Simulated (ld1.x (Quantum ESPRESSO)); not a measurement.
**Pu: TM pseudisation with PBE, scalar-relativistic reference atom.**

- Element: plutonium (Pu)
- Generator: ld1.x (Quantum ESPRESSO) 7.5
- Type: norm-conserving Troullier–Martins (Kleinman–Bylander form)
- Functional: PBE
- Relativity: scalar-relativistic
- Frozen core: [Xe] 4f14 5d10
- Valence charge: 16
- Reference configuration: 5f6 6s2 6p6 6d0 7s1.75 7p0.25
- Partial waves: 6s (bound): rc 2.50 bohr; 6p (bound): rc 2.65 bohr; 6d (bound, empty): rc 3.35 bohr; 5f (bound): rc 1.55 bohr
- Local potential: all-electron potential smoothed inside 3.20 bohr (lloc = -1)
- Core correction: none

Occupied shells without a wave of their own: 7p, 7s. They enter only through the test configuration that unscreens the potential.

All-electron outer shells of the reference configuration (PBE, scalar-relativistic, ld1.x):

```csv
shell,level (eV),outermost node (bohr),outermost maximum (bohr)
5p,-223.39,0.39,0.67
5d,-106.36,0.41,0.76
6s,-49.42,0.75,1.29
6p,-22.79,0.85,1.56
7s,-4.11,1.69,3.47
5f,-2.37,0.42,0.99
6d,-1.62,1.03,2.45
7p,-1.16,2.18,5.11
```

Does the generator finish with these settings?

No. ld1.x (Quantum ESPRESSO) 7.5 stopped with "run_pseudo: Errors in PS-KS equation": the pseudo-atom solver did not find the valence states with the expected number of nodes, which is the usual sign of a ghost state. Before that it printed "Warning: n=4, l=3 expected 0 nodes, found 1".

The calculation behind this lasted 1.2 s of wall time on one thread (processor not recorded).
